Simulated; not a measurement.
`CC(C)[O][GaH2]` and `C[CH](C)[InH2]` differ in one atom or group.

PBE0-D4/def2-TZVP geometries, multiplicity 1. Each molecule was computed in one conformer, which needn't be the lowest.

Elements past krypton have def2 core potentials. Scalar relativity is left out up to krypton.

```csv
property,`CC(C)[O][GaH2]`
HOMO–LUMO gap (ωB97M-V/def2-TZVPP) / eV,10.55
HOMO energy (ωB97M-V/def2-TZVPP) / eV,-10.02
LUMO energy (B3LYP/def2-TZVPP) / eV,-1.43
HOMO–LUMO gap (PBE0/def2-TZVPP) / eV,6.56
size of the dipole moment (ωB97M-V/def2-TZVPP) / D,1.15
HOMO–LUMO gap (B3LYP/def2-TZVPP) / eV,6.08
```

(1) Give the same properties after the change, and the shifts. (Estimate.)

Results:

(1) Computed: 
```tsv
property	`C[CH](C)[InH2]`	shift
HOMO–LUMO gap (ωB97M-V/def2-TZVPP) / eV	8.74	-1.81
HOMO energy (ωB97M-V/def2-TZVPP) / eV	-8.88	1.14
LUMO energy (B3LYP/def2-TZVPP) / eV	-1.86	-0.43
HOMO–LUMO gap (PBE0/def2-TZVPP) / eV	5.19	-1.37
size of the dipole moment (ωB97M-V/def2-TZVPP) / D	0.84	-0.31
HOMO–LUMO gap (B3LYP/def2-TZVPP) / eV	4.74	-1.34
```

With PBE0 the HOMO rises by 0.95 eV and the LUMO falls by 0.42 eV, so the gap narrows by about 1.37 eV. PBE moves the HOMO by 0.63 eV and ωB97M-V by 1.14 eV. Dipoles are sizes alone; their direction can turn.

Positive LUMOs are unbound, so they and the gaps depend on the basis.

B3LYP here is the variant with VWN-RPA as its local correlation; programs differ in this.

Wall-clock times of runs on species here (13 to 14 atoms): PBE0-D4/def2-TZVPP single point (2 runs), 7 to 14 s each; B97M-V/def2-TZVPP single point (2 runs), 18 to 25 s each; PBE0-D4/def2-TZVP relaxation (2 runs), 79 s to 6.4 min each; PBE0-D4/def2-TZVP vibrational analysis (2 runs), 10 to 12 min each. They ran on 2 to 4 threads of Intel Xeon at 2.5 GHz (where recorded). Some hosts were shared with other jobs. The program was a development build.
